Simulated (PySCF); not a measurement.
Isomers of C4H9FOSi.

All values: B3LYP/def2-SVPD (PySCF) at PBE0-D3(BJ)/def2-SVP geometries, gas phase, one conformer each. Core orbitals are frozen in the response; Δα² is half the sum of the squared differences of the principal polarisabilities.

**Question.** Rank by mean static polarisability, highest first.
A. `[F:1][C@H:2]1[CH2:3][SiH2:4][CH2:5][CH2:6][O:7]1` with F1–C2–C3–Si4 68°, C2–C3–Si4–C5 41°, C3–Si4–C5–C6 -42°, Si4–C5–C6–O7 55°
B. `[F:1][CH2:2][O:3][C@@H:4]1[CH2:5][CH2:6][SiH2:7]1` with F1–C2–O3–C4 -66°, C2–O3–C4–C5 176°, O3–C4–C5–C6 -151°, C4–C5–C6–Si7 26°, C5–C6–Si7–C4 -21°, O3–C4–Si7–C6 138°
C. `[F:1][SiH:2]1[CH2:3][CH2:4][O:5][CH2:6][CH2:7]1` with F1–Si2–C3–C4 -79°, Si2–C3–C4–O5 -54°, C3–C4–O5–C6 73°, C4–O5–C6–C7 -73°

**Answer.** B (11.86 Å³), A (11.43 Å³), C (11.06 Å³).

**Question.** Rank by vertical ionisation energy (ΔSCF), lowest first.
A. `[CH2:1]=[C:2]([O:3][SiH3:4])[C@H:5]([CH3:6])[F:7]` with C1–C2–O3–Si4 -1°, C1–C2–C5–C6 116°
B. `[F:1][C@H:2]1[CH2:3][SiH2:4][CH2:5][CH2:6][O:7]1` with F1–C2–C3–Si4 68°, C2–C3–Si4–C5 41°, C3–Si4–C5–C6 -42°, Si4–C5–C6–O7 55°
C. `[F:1][SiH:2]1[CH2:3][CH2:4][O:5][CH2:6][CH2:7]1` with F1–Si2–C3–C4 -79°, Si2–C3–C4–O5 -54°, C3–C4–O5–C6 73°, C4–O5–C6–C7 -73°
D. `[CH3:1][C@@H:2]1[CH2:3][C@H:4]([F:5])[SiH2:6][O:7]1` with C1–C2–C3–C4 -163°, C2–C3–C4–F5 158°, C3–C4–Si6–O7 -19°, C4–Si6–O7–C2 -4°
E. `[F:1][CH2:2][O:3][C@@H:4]1[CH2:5][CH2:6][SiH2:7]1` with F1–C2–O3–C4 -66°, C2–O3–C4–C5 176°, O3–C4–C5–C6 -151°, C4–C5–C6–Si7 26°, C5–C6–Si7–C4 -21°, O3–C4–Si7–C6 138°

**Answer.** A (9.07 eV), E (9.36 eV), C (9.61 eV), B (9.90 eV), D (10.08 eV).

**Question.** Rank by dipole moment, lowest first.
A. `[CH3:1][O:2][Si@@H:3]1[CH2:4][CH2:5][C@@H:6]1[F:7]` with C1–O2–Si3–C4 148°, O2–Si3–C4–C5 -89°, Si3–C4–C5–C6 -24°, C4–C5–C6–F7 148°, O2–Si3–C6–C5 88°
B. `[F:1][SiH:2]1[CH2:3][CH2:4][O:5][CH2:6][CH2:7]1` with F1–Si2–C3–C4 -79°, Si2–C3–C4–O5 -54°, C3–C4–O5–C6 73°, C4–O5–C6–C7 -73°
C. `[CH2:1]=[C:2]([O:3][SiH3:4])[C@H:5]([CH3:6])[F:7]` with C1–C2–O3–Si4 -1°, C1–C2–C5–C6 116°
D. `[F:1][C@H:2]1[CH2:3][SiH2:4][CH2:5][CH2:6][O:7]1` with F1–C2–C3–Si4 68°, C2–C3–Si4–C5 41°, C3–Si4–C5–C6 -42°, Si4–C5–C6–O7 55°

**Answer.** B (0.83 D), A (1.16 D), D (1.50 D), C (1.86 D).

All values together:

| SMILES | μ (D) | HOMO (eV) | LUMO (eV) | α (Å³) | Δα (Å³) | ΔSCF removal energy (eV) |
| --- | --- | --- | --- | --- | --- | --- |
| F[SiH]1CCOCC1 | 0.83 | -7.37 | 0.19 | 11.06 | 2.01 | 9.61 |
| C[C@@H]1C[C@H](F)[SiH2]O1 | 1.63 | -7.87 | -0.24 | 11.36 | 2.34 | 10.08 |
| FCO[C@@H]1CC[SiH2]1 | 1.62 | -7.19 | 0.09 | 11.86 | 2.43 | 9.36 |
| CO[Si@@H]1CC[C@@H]1F | 1.16 | -7.34 | 0.03 | 11.40 | 2.33 | 9.44 |
| C=C(O[SiH3])[C@H](C)F | 1.86 | -6.82 | -0.21 | 12.04 | 3.03 | 9.07 |
| F[C@H]1C[SiH2]CCO1 | 1.50 | -7.73 | 0.18 | 11.43 | 1.81 | 9.90 |

Conformers: `[F:1][SiH:2]1[CH2:3][CH2:4][O:5][CH2:6][CH2:7]1` with F1–Si2–C3–C4 -79°, Si2–C3–C4–O5 -54°, C3–C4–O5–C6 73°, C4–O5–C6–C7 -73°; `[CH3:1][C@@H:2]1[CH2:3][C@H:4]([F:5])[SiH2:6][O:7]1` with C1–C2–C3–C4 -163°, C2–C3–C4–F5 158°, C3–C4–Si6–O7 -19°, C4–Si6–O7–C2 -4°; `[F:1][CH2:2][O:3][C@@H:4]1[CH2:5][CH2:6][SiH2:7]1` with F1–C2–O3–C4 -66°, C2–O3–C4–C5 176°, O3–C4–C5–C6 -151°, C4–C5–C6–Si7 26°, C5–C6–Si7–C4 -21°, O3–C4–Si7–C6 138°; `[CH3:1][O:2][Si@@H:3]1[CH2:4][CH2:5][C@@H:6]1[F:7]` with C1–O2–Si3–C4 148°, O2–Si3–C4–C5 -89°, Si3–C4–C5–C6 -24°, C4–C5–C6–F7 148°, O2–Si3–C6–C5 88°; `[CH2:1]=[C:2]([O:3][SiH3:4])[C@H:5]([CH3:6])[F:7]` with C1–C2–O3–Si4 -1°, C1–C2–C5–C6 116°; `[F:1][C@H:2]1[CH2:3][SiH2:4][CH2:5][CH2:6][O:7]1` with F1–C2–C3–Si4 68°, C2–C3–Si4–C5 41°, C3–Si4–C5–C6 -42°, Si4–C5–C6–O7 55°.

**Question.** By how much does the ΔSCF value exceed −ε(HOMO) over the species that have both?

**Answer.** By 2.10 to 2.25 eV, 2.19 eV on average, over 6 species.

Run times: 6 timed runs behind this (TDDFT B3LYP/def2-SVPD; inputs of 16 atoms) took 3.3 to 12 min of wall time each (median 7.6 min), on one thread of Arm Neoverse N1 or Intel Xeon at 2.5 GHz. The hosts were shared, so the times are rough.
